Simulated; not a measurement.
Reaction (formal hydrolysis of a Zn–Br bond): `C[S][Zn][Br]` + H₂O → `C[S][Zn][OH]` + HBr

Gas-phase electronic energies from the program, PBE0-D4/def2-TZVP geometries. CBS: MP2 limit from def2 TZ/QZ plus the TZ coupled-cluster correction, frozen cores. This one scheme is used for every species. For Br outer-core shells are correlated without core-valence functions, which leaves a few kJ/mol of doubt a bond. Scalar relativity is left out up to krypton. One conformer a species, not always the lowest.

```tsv
species	MP2/def2-QZVPP energy (Eh)
`C[S][Zn][Br]`	-4789.09931
H₂O	-76.34932
`C[S][Zn][OH]`	-2291.74835
HBr	-2573.65765
```

(1) Work out ΔE.

Largest T1 diagnostic among the species: 0.015.

## Answers

(1) ΔE = (-2291.74835) + (-2573.65765) − (-4789.09931) − (-76.34932) = 0.04263 Eh = +1.16 eV. CCSD(T)/CBS gives +1.21 eV.

From PBE to PBE0 (25 % exact exchange), in def2-TZVPP and without D4, ΔE moves by +0.14 eV. In def2-TZVPP, CCSD(T) changes the Hartree–Fock value by −0.31 eV (the triples alone add −0.03 eV) and MP2 changes it by −0.31 eV.

Wall times of runs on species here: PBE0-D4/def2-TZVP relaxation (4 runs), 0.8 to 35 s each. They ran on 2 to 4 threads of various AMD EPYC and Intel Xeon processors (where recorded). Some shared hosts; development build.
